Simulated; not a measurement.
Results of a calculation; reference values are marked as such.
Fractional charge and spin in the 6p shell of fermium: the spin-up occupation runs from 2 to 3 and the spin-down occupation from 2 to 3; the fullest corner is Fm+, [Hg] 5f(up 6, down 6) 7s(up 0.5, down 0.5) 6p(up 3, down 3). Code: a radial shooting solver on a logarithmic mesh with Libxc functionals. Model: scalar-relativistic Kohn-Sham, PBE, spin-polarised, spherical densities, finite nucleus; Fermi nuclear charge, rms radius of each element as measured or else 0.836 A^(1/3) + 0.57 fm. Energy (eV) minus the two flat planes that join the four corners (they meet along the diagonal where the two added fractions sum to one electron); zero is where a piecewise linear energy would lie.

down \ up,2,2.25,2.5,2.75,3
2,0.000,-1.152,-1.529,-1.142,0.000
2.25,-1.152,-1.482,-1.048,0.138,-1.074
2.5,-1.529,-1.048,0.184,-0.983,-1.422
2.75,-1.142,0.138,-0.983,-1.378,-1.060
3,0.000,-1.074,-1.422,-1.060,0.000

Corners above the fullest one (they belong to Fm2+ and the next ion): (up 3, down 2) 37.321 eV, (up 2, down 3) 37.321 eV, (up 2, down 2) 87.204 eV. With half an added electron in each spin the energy lies 0.184 eV from the planes, and with half an added electron in spin up alone -1.529 eV. The planes are only a guide here: the flat-plane condition holds for ground states with one frontier orbital, while this shell lies below other occupied shells, so the corners above the fullest one are inner-hole states and not the ground states of those ions.

Timing: 15 timed runs behind this took 0.46 s of wall time each, on one thread (processor not recorded).
